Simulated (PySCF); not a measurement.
**Spin-rotation constants: `FC1=CC[P@@H](=S)C1`, C₄H₆FPS**

Geometry:
```
atom   x (Å)   y (Å)   z (Å)
  F1  -1.811  -1.945   0.418
  C2  -0.843  -1.042   0.193
  C3   0.420  -1.227   0.542
  C4   1.353  -0.111   0.190
  P5   0.220   1.313  -0.162
  S6   0.724   2.657  -1.445
  C7  -1.240   0.225  -0.498
  H8   0.779  -2.118   1.029
  H9   2.062   0.119   0.989
 H10   1.931  -0.335  -0.715
 H11  -0.074   1.752   1.137
 H12  -1.346   0.079  -1.579
 H13  -2.179   0.633  -0.117
```

Method: PySCF 2.14.0, GIAO BP86/pcSseg-1 magnetisability, rotational g tensor and spin-rotation constants, non-relativistic, gas phase. Geometry: GFN2-xTB.

Give the nuclear spin-rotation constants along the inertial axes (H = +C I·J) beside the isotropic shieldings.

Rotational constants 4.7968, 1.0285, 0.8886 GHz. A star marks the isotopologue with that one atom substituted, in its own axes.
```csv
atom,isotope,Caa (kHz),Cbb (kHz),Ccc (kHz),mean (kHz),σ (ppm)
F1,19F,6.612,1.871,0.530,3.005,250.3
P5,31P,5.956,1.755,1.748,3.153,295.7
H8,1H,0.013,-0.022,-0.109,-0.039,26.6
H9,1H,-0.527,-0.001,-0.063,-0.197,28.9
H10,1H,-0.516,-0.093,0.012,-0.199,29.0
H11,1H,-0.420,-0.090,0.070,-0.147,23.9
H12,1H,-0.523,-0.085,0.005,-0.201,28.9
H13,1H,-0.530,-0.010,-0.058,-0.199,28.9
C2,13C*,2.506,0.315,0.261,1.027,15.0
C3,13C*,2.025,0.262,0.145,0.811,77.1
C4,13C*,0.750,0.207,0.173,0.377,140.2
S6,33S*,1.015,0.132,0.124,0.424,707.5
C7,13C*,0.732,0.212,0.173,0.372,140.3
```
For the geometry as given, no vibrational averaging.

Timing: the PySCF run behind this (13 atoms in its input) took 24 s (wall time) on one thread of Intel Xeon 6975P-C, with a peak memory of 0.61 GiB. The host was shared, so the time is rough.
